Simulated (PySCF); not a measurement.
## Correlation energy of At(2+) (astatine, charge +2)

[Xe] 4f14 5d10 6s2 6p2 6d1, one real determinant (an excited configuration). All numbers are calculated (PySCF 2.14, a scalar-relativistic core potential, in aug-cc-pVTZ-PP with ECP60MDF (6s5p4d2f, 55 functions)). Frozen: 5s2 5p6 5d10; 5 electrons correlated.

MP2 pair energies summed by pair of shells (mhartree):

| pair | energy | share (%) |
| --- | --- | --- |
| 6s-6p | -23.67 | 39.8 |
| 6s-6d | -13.68 | 23.0 |
| 6s-6s | -10.58 | 17.8 |
| 6p-6d | -7.52 | 12.7 |
| 6p-6p | -3.94 | 6.6 |

Total MP2 correlation energy: -59.40 mhartree.

Same-spin part -16.60 and opposite-spin part -42.79 mhartree; SCS-MP2 scales them by 1/3 and 6/5 to -56.89 mhartree.

The reference is one real determinant that mixes LS terms of this configuration.

Spin-orbit coupling is strong in this species, so the high-spin LS determinant is a model state.
